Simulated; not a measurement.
The numbers below are computed, except where a source is named.
Species: Mt V. Configuration: [Rn] 5f14 6d5. Level of theory: scalar-relativistic Kohn-Sham, SCAN, spin-unpolarised, spherical densities, finite nucleus; meta-GGA in the generalised Kohn-Sham scheme; Fermi nuclear charge, rms radius 6.02 fm (estimated from 0.836 A^(1/3) + 0.57 fm) (a radial shooting solver on a logarithmic mesh with Libxc functionals).

Unscreened Slater integrals over Kohn-Sham orbitals (eV).

\begin{tabular}{lr}
integral & value \\ \hline
F0(6d,6d) & 14.472 \\
F2(6d,6d) & 7.8807 \\
F4(6d,6d) & 5.3371 \\
F0(6d,6p) & 16.335 \\
F2(6d,6p) & 8.2254 \\
G1(6d,6p) & 9.3122 \\
G3(6d,6p) & 5.9039 \\
F0(6d,5f) & 17.839 \\
F2(6d,5f) & 5.5189 \\
F4(6d,5f) & 2.7911 \\
G1(6d,5f) & 2.0068 \\
G3(6d,5f) & 1.7773 \\
G5(6d,5f) & 1.4266 \\
F0(6d,6s) & 17.205 \\
G2(6d,6s) & 4.4655 \\
F0(6p,6p) & 19.601 \\
F2(6p,6p) & 10.811 \\
F0(6p,5f) & 22.902 \\
F2(6p,5f) & 9.3482 \\
G2(6p,5f) & 4.7079 \\
G4(6p,5f) & 3.7096 \\
F0(6p,6s) & 21.484 \\
G1(6p,6s) & 12.805 \\
F0(5f,5f) & 31.832 \\
F2(5f,5f) & 16.176 \\
F4(5f,5f) & 10.757 \\
F6(5f,5f) & 7.9822 \\
F0(5f,6s) & 26.935 \\
G3(5f,6s) & 7.2804 \\
F0(6s,6s) & 24.402 \\
\end{tabular}

Derived for the open shells (J is the average intra-shell exchange parameter used in DFT+U). 6d: Racah B = F2/49 - 5 F4/441 = 0.1003 eV, C = 35 F4/441 = 0.4236 eV, C/B = 4.22, F4/F2 = 0.677, J = (F2 + F4)/14 = 0.9441 eV.

Cost: the calculation behind this needed 0.17 s (wall time) on one thread (processor not recorded).
